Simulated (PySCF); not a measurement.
Choosing a molecule for a target property.

All species are isolated and taken at one optimised geometry, non-relativistic unless stated. Electronic properties by PySCF.

Dipoles, sizes and rotational constants follow the conformer. The torsions of the flexible species, by atom-mapped SMILES:
- `[CH2:1]=[CH:2][C@@H:3]1[CH2:4][P@@H+:5]1[PH2:6]`: C1–C2–C3–C4 15°, H–P6–P5–C4 103°, H–P6–P5–C4 -163°
- `[CH3:1][C@@H:2]1[CH2:3][C@H:4]1[CH2:5][NH2:6]`: C3–C4–C5–N6 -89°, H–N6–C5–C4 59°, H–N6–C5–C4 178°
- `[CH2:1]=[CH:2]/[CH:3]=[CH:4]/[CH2:5][O:6][CH:7]([F:8])[F:9]`: C1–C2–C3–C4 -179°, C3–C4–C5–O6 -124°, C4–C5–O6–C7 67°, C5–O6–C7–F8 78°
- `[CH3:1][CH:2]([CH3:3])[CH:4]([Cl:5])[Cl:6]`: C1–C2–C4–Cl5 -66°
- `[F:1][C:2]1=[CH:3][P:4]1[CH:5]1[CH2:6][CH2:7]1`: C3–P4–C5–C6 -167°

The conformers of `C#CP1CC=C([SiH3])C1` aren't listed.

(1) Wanted: lowest triplet excitation (Tamm–Dancoff) between 4.6 eV and 5.5 eV (TDA PBE0/def2-SVPD) and HOMO–LUMO gap above 6 eV (PBE0/def2-SVPD), at GFN2-xTB geometries. Which candidate meets both?
A. `FC(F)(F)C#CC1CC1`
B. `C#CP1CC=C([SiH3])C1`
C. `C=C/C=C/COC(F)F`
D. `C[C@@H]1C[C@H]1CN`
E. `CC(C(Cl)Cl)C`
F. `C(=C)[C@H]1[P@@H+](P)C1`

(2) Wanted: electronic spatial extent ⟨r²⟩ about the centre of nuclear charge below 1300 bohr² (PBE0/def2-SVPD) and lowest singlet excitation below 5 eV (TDDFT PBE0/def2-SVPD), at GFN2-xTB geometries. Which candidate meets both?
A. `C=C/C=C/COC(F)F`
B. `C[C@@H]1C[C@H]1CN`
C. `C=C[C@@H]1C[P@@H+]1P`
D. `C(#CC(F)(F)F)C1CC1`
E. `C(Cl)(C(C)C)Cl`

(3) Wanted: static isotropic polarisability between 70 au and 78 au (PBE0/def2-SVPD) and dipole moment below 4 D (PBE0/def2-SVPD), at GFN2-xTB geometries. Which candidate meets both?
A. `FC1=CP1C1CC1`
B. `FC(F)(F)C#CC1CC1`
C. `CC(C)C(Cl)Cl`
D. `C[C@@H]1C[C@H]1CN`
E. `FC(F)OC/C=C/C=C`

## Answers

(1) A. Computed values:
```csv
species,lowest triplet excitation (Tamm–Dancoff),HOMO–LUMO gap
C=C/C=C/COC(F)F,3.16 eV,5.87 eV
C(=C)[C@H]1[P@@H+](P)C1,3.60 eV,5.60 eV
C#CP1CC=C([SiH3])C1,4.11 eV,6.41 eV
FC(F)(F)C#CC1CC1,5.03 eV,7.86 eV
C[C@@H]1C[C@H]1CN,6.00 eV,7.67 eV
CC(C(Cl)Cl)C,6.35 eV,8.61 eV
```

(2) C. Computed values:
```csv
species,electronic spatial extent ⟨r²⟩ about the centre of nuclear charge,lowest singlet excitation
C[C@@H]1C[C@H]1CN,762 bohr²,6.30 eV
C=C[C@@H]1C[P@@H+]1P,904 bohr²,4.66 eV
C(Cl)(C(C)C)Cl,939 bohr²,7.02 eV
C(#CC(F)(F)F)C1CC1,1643 bohr²,5.96 eV
C=C/C=C/COC(F)F,1779 bohr²,5.74 eV
```

(3) C. Computed values:
```csv
species,static isotropic polarisability,dipole moment
C[C@@H]1C[C@H]1CN,68.5 au,1.20 D
FC(F)(F)C#CC1CC1,72.6 au,4.25 D
CC(C)C(Cl)Cl,76.8 au,2.24 D
FC1=CP1C1CC1,79.7 au,1.69 D
FC(F)OC/C=C/C=C,86.2 au,3.70 D
```

Timing: 7 timed runs behind this (TDDFT PBE0/def2-SVPD; inputs of 13 to 17 atoms) took 20 s to 2.5 min of wall time each (median 52 s), on one thread of Arm Neoverse V1 or Intel Xeon at 2.7 GHz (where recorded). Some hosts were shared, so the times are rough.
